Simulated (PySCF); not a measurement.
# Fr⁷⁷⁺ (francium, charge +77) across methods

[Ne], closed-shell 1S. Calculation: PySCF 2.14, in an uncontracted even-tempered set (18 s from 62 bohr⁻², ratio 2.2; 13 p from 80 bohr⁻², ratio 2.2; 5 d from 310 bohr⁻², ratio 2.4; 5 f from 460 bohr⁻², ratio 2.4; 4 g from 690 bohr⁻², ratio 2.4); scalar relativity by spin-free X2C-1e.

```tsv
method	E (hartree)	mean ε 1s (eV)	mean ε 2s (eV)	mean ε 2p (eV)	Σ⟨r²⟩ (bohr²)	⟨S²⟩
BHandHLYP	-15919.78	-109057.1	-25862.1	-23135.3	0.03180	0.000
PW91	-15920.68	-108671.2	-25727.6	-23030.9	0.03182	0.000
r2SCAN	-15920.19	-108761.9	-25766.7	-23054.3	0.03180	0.000
LDA	-15906.03	-108567.6	-25705.5	-23020.9	0.03184	0.000
PBE	-15919.81	-108662.9	-25726.1	-23028.8	0.03182	0.000
PBE0	-15919.46	-108857.5	-25793.8	-23081.6	0.03181	0.000
UHF	-15917.98879	-109440.6	-25995.1	-23238.3	0.03179	0.000
```

Spin-orbit coupling, which splits the p, d and f shells strongly at this Z, is absent.
